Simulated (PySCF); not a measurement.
Compound: B(NCMe)F3, C₂H₃BF₃N.
SMILES: `CC#N->B(F)(F)F`

Computed, not measured: PySCF 2.14.0, density-fitted response routines, TDDFT CAM-B3LYP/def2-SVPD, vertical, gas phase, core orbitals frozen in the response. Isolated species at its PBE0-D3(BJ)/def2-SVP geometry, gas phase.

Computed singlets:

| state | E (eV) | f |
| --- | --- | --- |
| S1 | 7.81 | 0.0000 |
| S2 | 8.13 | 0.0027 |
| S3 | 8.13 | 0.0025 |
| S4 | 9.25 | 0.0015 |
| S5 | 9.25 | 0.0015 |
| S6 | 9.52 | 0.0086 |
| S7 | 9.52 | 0.0087 |
| S8 | 9.68 | 0.0003 |
| S9 | 9.68 | 0.0004 |
| S10 | 9.94 | 0.269 |

Q: Build the mean polarisability up from these states and compare it with the full response value.

A: Each state adds f / ΔE² (ΔE in hartree, 27.2114 eV).

```tsv
state	f/ΔE² (au)	running sum (au)	running share of α (%)
S1	0.00	0.00	0.0
S2	0.03	0.03	0.1
S3	0.03	0.06	0.1
S4	0.01	0.07	0.2
S5	0.01	0.08	0.2
S6	0.07	0.15	0.3
S7	0.07	0.23	0.5
S8	0.00	0.23	0.5
S9	0.00	0.23	0.5
S10	2.01	2.25	4.9
```

The full response gives 45.70 au (6.77 Å³), so 43.5 au comes from the higher roots of the same equations.

Q: By how much does the contribution of these states grow at 1064 nm?

A: With ω = 0.0428 hartree each state's term in the mean polarisability goes from f / ΔE² to f / (ΔE² − ω²); the sum over all 10 states goes from 2.25 to 2.28 au, a rise of 0.03 au.

The largest single term belongs to S10, which also has the largest f.

A one-level model with all 40 active electrons at a single energy would need ΔE = √(N/α) = 25.5 eV to give this α, against S1 at 7.81 eV.

The TDDFT CAM-B3LYP/def2-SVPD run behind this (10 atoms in its input) took 30 s of wall time on one thread of Arm Neoverse V1, with a peak memory of 0.83 GiB. The host was shared with other jobs.
